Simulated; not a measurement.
Reactions of F$_{2}$H$_{4}$O$_{2}$Si$_{2}$, SMILES `O[Si](O)(F)[SiH2]F`.

Computed with an electronic-structure code on PBE0-D4/def2-TZVP structures; ΔE is electronic, products minus reactants. CBS: MP2 limit from def2 TZ/QZ plus the TZ coupled-cluster correction, frozen cores. This one scheme is used for every species. Functionals use def2-TZVPP. Each species was taken in one conformer, which may not be the lowest.

| reaction | ωB97M-V (eV) | ωB97X-V (eV) | CCSD(T)/CBS(def2) (eV) |
| --- | --- | --- | --- |
| `O[Si](O)(F)[SiH2]F` + H₂ → `O[Si](O)(F)[SiH3]` + H–F | 1.02 | 1.02 | 0.99 |
| `O[Si](O)(F)[SiH2]F` + `C=C[Si](O)(O)F` → `C=C[SiH2][Si](O)(O)F` + `O[Si](O)(F)F` | -0.26 | -0.24 | -0.28 |
| `O[Si](O)(F)[SiH2]F` + `N[SiH2]F` → `O[Si](O)(F)F` + `N[SiH2][SiH2]F` | -0.02 | -0.01 | -0.04 |
| `O[Si](O)(F)[SiH2]F` + H₂ → `O[SiH](F)[SiH2]F` + H₂O | 1.09 | 1.07 | 1.06 |
| `O[Si](O)(F)[SiH2]F` + H–F → `O[Si](O)(F)F` + `F[SiH3]` | -1.84 | -1.77 | -1.80 |
| `O[Si](O)(F)[SiH2]F` → `O[Si@H](F)[Si@H](O)F` | 0.18 | 0.18 | 0.18 |
| `O[Si](O)(F)[SiH2]F` + `O[SiH2][SiH3]` → `F[SiH2]O[SiH2][SiH3]` + `O[SiH](O)F` | -1.61 | -1.54 | -1.61 |
| `O[Si](O)(F)[SiH2]F` → `O[SiH2][Si](O)(F)F` | 0.00 | 0.01 | 0.00 |
| `O[Si](O)(F)[SiH2]F` + NH₃ → `N[Si](O)(O)F` + `F[SiH3]` | -1.00 | -0.93 | -0.97 |
| `O[Si](O)(F)[SiH2]F` + `CF` → `FC[SiH2]F` + `O[SiH](O)F` | -0.08 | 0.00 | -0.03 |

Largest T1 diagnostic: 0.013, for `O[Si@H](F)[Si@H](O)F`.

Wall times of runs on species here (2 to 14 atoms): PBE0-D4/def2-TZVPP single point (21 runs), 0.05 to 6 s each on 2 to 4 threads, plus one NVIDIA H100 GPU for one of the runs; PBE0-D4/def2-TZVP vibrational analysis (18 runs), 0.15 s to 4.1 min each on 2 to 4 threads. They ran on various AMD EPYC, Arm Neoverse and Intel Xeon processors (where recorded). Some hosts and some GPUs were shared, so the times are rough. The program was a development build.
